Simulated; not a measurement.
FGeH₅O₂Si (`O[SiH](F)[O][GeH3]`). The species carries charge 0 and has multiplicity 1.

```xyz
10

O     1.662    0.803   -0.194
Si    0.876    0.054    1.026
F     0.372    1.170    2.049
O    -0.359   -0.756    0.400
Ge   -1.428   -0.518   -1.011
H     2.262    1.519    0.016
H     1.735   -0.858    1.797
H    -0.680   -1.024   -2.251
H    -1.769    0.974   -1.122
H    -2.670   -1.364   -0.710
```

Problem. List the harmonic frequencies (cm⁻¹, unscaled) at PBE0-D4/def2-TZVP. (Estimate.)

Solution. The calculation gave: 38, 50, 76, 182, 292, 333, 429, 524, 642, 653, 780, 831, 844, 858, 871, 874, 919, 951, 1090, 2172, 2180, 2189, 2290, 3933.

Problem. Is this a minimum?

Solution. Yes, all 24 modes are real.

Problem. Give the ideal-gas thermochemistry at 298.15 K and 1 bar (rigid rotor, harmonic oscillator; point group C1, symmetry number 1).

Solution. Zero-point energy 143.6 kJ/mol; H(298) − E = 167.0 kJ/mol; entropy 385.3 J/(mol·K), of which translation 171.9, rotation 117.9, vibration 95.5; G(298) − E = 52.2 kJ/mol. Modes under 100 cm⁻¹ are hindered rotations or soft bends, so the harmonic entropy is rough.

Problem. And at 400, 500, 600, 800 and 1000 K?

Solution. 
```json
{"T (K)": "400", "H − E (kJ/mol)": "180.2", "S (J/mol/K)": "423.2", "G − E (kJ/mol)": "10.9"}
{"T (K)": "500", "H − E (kJ/mol)": "195.0", "S (J/mol/K)": "456.2", "G − E (kJ/mol)": "-33.1"}
{"T (K)": "600", "H − E (kJ/mol)": "211.2", "S (J/mol/K)": "485.6", "G − E (kJ/mol)": "-80.2"}
{"T (K)": "800", "H − E (kJ/mol)": "246.5", "S (J/mol/K)": "536.3", "G − E (kJ/mol)": "-182.5"}
{"T (K)": "1000", "H − E (kJ/mol)": "284.6", "S (J/mol/K)": "578.7", "G − E (kJ/mol)": "-294.1"}
```

Wall times of runs on this molecule (10 atoms): PBE0-D4/def2-TZVP relaxation, 40 s; PBE0-D4/def2-TZVP vibrational analysis, 1.8 min. They ran on 4 threads of Intel Xeon Platinum 8581C. The hosts were shared, and the program was a development build.
